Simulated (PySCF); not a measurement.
C9H9N.
Cartesian coordinates in Å at the PBE0-D3(BJ)/def2-SVP level; atoms count from 1:
```
atom  x, y, z in Å
C1     3.9280    1.1755    1.3605
C2     2.9422    0.6466    0.8942
C3     1.7840    0.0256    0.3319
C4     1.8362   -0.3061   -1.0671
N5     1.8561   -0.5708   -2.1955
C6     0.6709   -0.2439    1.0560
C7    -0.5803   -0.8612    0.5312
C8    -1.7113    0.1473    0.4815
C9    -2.7592    0.0533    1.3067
C10   -1.5680    1.2345   -0.5389
H11    4.8035    1.6426    1.7731
H12    0.6803    0.0501    2.1102
H13   -0.8668   -1.6954    1.1913
H14   -0.4037   -1.2727   -0.4762
H15   -3.5762    0.7792    1.2706
H16   -2.8407   -0.7550    2.0389
H17   -0.6415    1.8109   -0.3800
H18   -1.4981    0.8098   -1.5543
H19   -2.4161    1.9318   -0.5105
```

Level: PBE0/pcSseg-1 in PySCF, non-relativistic, on one gas-phase PBE0-D3(BJ)/def2-SVP geometry that isn't relaxed in the solvent. The solvent is an IEF-PCM continuum (Bondi radii, 1.10 Å for H, scaled by 1.2). Specific hydrogen bonds and non-electrostatic terms are outside this model.

```
run  E − E(gas) (kcal/mol)  HOMO (eV)  HOMO–LUMO gap (eV)  dipole (D)
gas                   0.00      -7.50                5.44        3.77
  P                  -7.32      -7.37                5.39        5.00
  Q                  -3.35      -7.43                5.42        4.31
```

Question: The runs were made in acetonitrile and benzene. Which run belongs to which solvent?

Answer: P = acetonitrile, Q = benzene. The dielectric constants are 2.271 (benzene), 35.69 (acetonitrile), and the energy falls further as ε rises. In this model the ground state sees the solvent through ε alone.

Question: How constant is the ratio of the lowering to (ε − 1)/(2ε + 1)?

Answer: 
```
     solvent  (ε − 1)/(2ε + 1)  E − E(gas) (kcal/mol)  ratio (kcal/mol)  polarisation term (kcal/mol)
     benzene             0.229                  -3.35             -14.6                         -3.63
acetonitrile             0.479                  -7.32             -15.3                         -8.65
```

The ratio changes by +4.5 % in size from benzene to acetonitrile. The polarisation term is half the interaction of the solute with the induced surface charges.

Cost: 3 timed runs behind this (PBE0/pcSseg-1 NMR shielding; inputs of 19 atoms) took 42 to 68 s of wall time each, on one thread of Intel Xeon Platinum 8259CL (where recorded). Some hosts were shared with other jobs, which can slow a run.
